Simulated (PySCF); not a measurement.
# Broadened absorption spectrum of C4H13BCl2N2Si

Species: C4H13BCl2N2Si.
SMILES: `CN(C)[SiH2]N(C)CB(Cl)Cl`

Level of theory: TDDFT CAM-B3LYP/def2-SVPD, vertical, gas phase, core orbitals frozen in the response (PySCF). The structure is a single PBE0-D3(BJ)/def2-SVP conformer in the gas phase; no vibrational or solvent corrections. Torsions of this conformer, `[CH3:1][N:2]([CH3:3])[SiH2:4][N:5]([CH3:6])[CH2:7][B:8]([Cl:9])[Cl:10]`: C1–N2–Si4–N5 55°, N2–Si4–N5–C6 41°, Si4–N5–C7–B8 -87°, N5–C7–B8–Cl9 -87°.

Computed states:

```
state  E (eV)       f
   S1    4.69   0.110
   S2    5.85  0.0062
   S3    6.04   0.025
   S4    6.13   0.021
   S5    6.44  0.0027
   S6    6.64   0.026
   S7    6.70  0.0099
   S8    6.84  0.0089
   S9    6.93   0.033
  S10    7.06  0.0021
```

Broadening: Gaussians 0.5 eV wide at half height, area fixed by f = 4.319×10⁻⁹ ∫ε dν̃. The cross-section is σ = 3.8235×10⁻²¹ ε cm², given in Mb (10⁻¹⁸ cm²). The width is an assumption, not a result. The curve ends short of the highest state used, and states not computed would add to its high-energy end.

Q: Give the broadened spectrum and its maxima.

A: 
(E (eV), σ (Mb)): (3.94, 0.05), (3.99, 0.11), (4.05, 0.26), (4.11, 0.58), (4.17, 1.19), (4.23, 2.28), (4.29, 4.01), (4.35, 6.52), (4.40, 9.19), (4.46, 12.91), (4.52, 16.74), (4.58, 20.04), (4.64, 22.15), (4.70, 22.61), (4.76, 21.30), (4.82, 18.52), (4.87, 15.52), (4.93, 11.66), (4.99, 8.09), (5.05, 5.18), (5.11, 3.07), (5.17, 1.68), (5.23, 0.87), (5.28, 0.49), (5.34, 0.29), (5.40, 0.28), (5.46, 0.42), (5.52, 0.71), (5.58, 1.21), (5.64, 1.94), (5.70, 2.95), (5.75, 4.01), (5.81, 5.47), (5.87, 7.02), (5.93, 8.47), (5.99, 9.59), (6.05, 10.21), (6.11, 10.24), (6.16, 9.87), (6.22, 9.14), (6.28, 8.37), (6.34, 7.86), (6.40, 7.83), (6.46, 8.35)

Maxima: 265 nm (4.69 eV), ε about 5900, made up of S1 (100%); 204 nm (6.08 eV), ε about 2700, made up of S3 (48%) and S4 (42%) (ε in L mol⁻¹ cm⁻¹; maxima over ε = 5, shares over 10%). At its high-energy end, 6.46 eV, the curve is still rising (ε about 2200, from S4, S6 and S7).

Q: What would ε be at 4.69 eV, the highest of these maxima, with half the width (0.25 eV)?

A: About 11800 L mol⁻¹ cm⁻¹ against 5930, a factor of about 2.00; a lone state at its own centre would give exactly 2.

Q: Coming from long wavelengths, where does ε first pass 100 L mol⁻¹ cm⁻¹?

A: At about 304 nm (4.08 eV), 0.61 eV below S1.

Q: On this curve, what absorbance would a 10⁻⁵ mol/L sample give at 280 nm over a 1 cm path?

A: 280 nm is 4.428 eV, where ε is about 2800 L mol⁻¹ cm⁻¹, so A = ε c l ≈ 0.028 (Beer–Lambert, with the gas-phase spectrum and the assumed width).

All these states lie below the vertical ionisation energy of 8.22 eV (ΔSCF).

Cost: the TDDFT CAM-B3LYP/def2-SVPD run behind this (23 atoms in its input) took 9.7 min of wall time on one thread of Arm Neoverse V2, with a peak memory of 1.8 GiB. The host was shared, so the time is rough.
